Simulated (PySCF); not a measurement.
cis-Hf(NCMe)2F4, C4H6F4HfN2 (singlet state).
Bonds: Hf1–N2, Hf1–F8, Hf1–N9, Hf1–F15, Hf1–F16, Hf1–F17, N2–C3, C3–C4, N9–C10, C10–C11. Hydrogens: H5, H6, H7 on C4; H12, H13, H14 on C11.

Computed by this run: PBE0-D3(BJ)/def2-SVP geometry optimisation, gas phase, def2 core potentials past Kr (PySCF); density fitting, grid level 1; the optimiser is geomeTRIC in internal coordinates, started from a GFN2-xTB structure with every atom displaced at random (about 0.03 Å).

Geometry at step 8:
```
atom  x, y, z in Å
Hf1    -0.4406    0.0148   -0.4465
N2     -0.6188    0.0615    1.9989
C3     -1.6000   -0.0105    2.6048
C4     -2.8828   -0.1053    3.2414
H5     -3.6447   -0.0774    2.4463
H6     -3.0448    0.7380    3.9270
H7     -2.9747   -1.0529    3.7904
F8     -0.2372   -0.0448   -2.3687
N9      2.0238    0.0678   -0.5845
C10     2.5964    0.0779   -1.5886
C11     3.1976    0.0762   -2.9015
H12     2.3687    0.0556   -3.6278
H13     3.8239   -0.8164   -3.0399
H14     3.7964    0.9836   -3.0590
F15    -2.3646   -0.0488   -0.2812
F16    -0.0614    1.8843   -0.0825
F17     0.0344   -1.8044    0.0318
```

Question: Give the atomic forces at this geometry.

Answer: 
```tsv
atom	Fx (eV/Å)	Fy (eV/Å)	Fz (eV/Å)
Hf1	0.204	0.007	0.142
N2	-0.053	0.009	0.067
C3	0.242	0.021	-0.233
C4	-0.297	-0.031	0.208
H5	0.021	0.004	-0.005
H6	0.011	-0.002	0.005
H7	0.014	0.006	0.014
F8	-0.086	0.015	-0.022
N9	0.043	0.032	-0.062
C10	-0.057	-0.028	0.008
C11	0.010	-0.008	-0.030
H12	0.026	-0.003	0.015
H13	0.001	0.021	0.009
H14	0.011	-0.004	0.013
F15	-0.022	0.020	-0.082
F16	-0.040	0.000	-0.019
F17	-0.028	-0.060	-0.029
```

The largest, 0.36 eV/Å, acts on C4; the rms over all components is 0.083 eV/Å. The forces sum to zero within rounding, as they must for an isolated molecule in no field.

Question: Give the force on C4 in Eh/bohr and in nN.

Answer: 0.365 eV/Å ÷ 51.422 = 0.00709 Eh/bohr, and 0.365 eV/Å × 1.602 = 0.58 nN.

Question: How far is this geometry from the end of the optimisation?

Answer: 0.188 eV above it, and 1.069 Å rms away after alignment. The bonds farthest from their final lengths, with half the difference of the two atoms' forces along the bond (positive lengthens):

```json
{"bond": "Hf1–N9", "now (Å)": "2.469", "final (Å)": "2.454", "force along bond (eV/Å)": "-0.07"}
{"bond": "C3–C4", "now (Å)": "1.435", "final (Å)": "1.447", "force along bond (eV/Å)": "+0.34"}
{"bond": "Hf1–F8", "now (Å)": "1.934", "final (Å)": "1.925", "force along bond (eV/Å)": "+0.07"}
{"bond": "Hf1–F15", "now (Å)": "1.932", "final (Å)": "1.925", "force along bond (eV/Å)": "+0.10"}
{"bond": "Hf1–F17", "now (Å)": "1.940", "final (Å)": "1.946", "force along bond (eV/Å)": "-0.02"}
{"bond": "N9–C10", "now (Å)": "1.156", "final (Å)": "1.152", "force along bond (eV/Å)": "-0.06"}
```

The angle farthest from its final value is Hf1–N9–C10, 122.9° against 169.3°.

Of the 2 listed bonds off by 0.010 Å or more, this force points towards the final length in 2.

The cost below is that of the whole optimisation. The run took 11 min wall on one thread, Arm Neoverse V2 (aarch64), no GPU (shared host), and the process peaked at 1.0 GiB of memory.
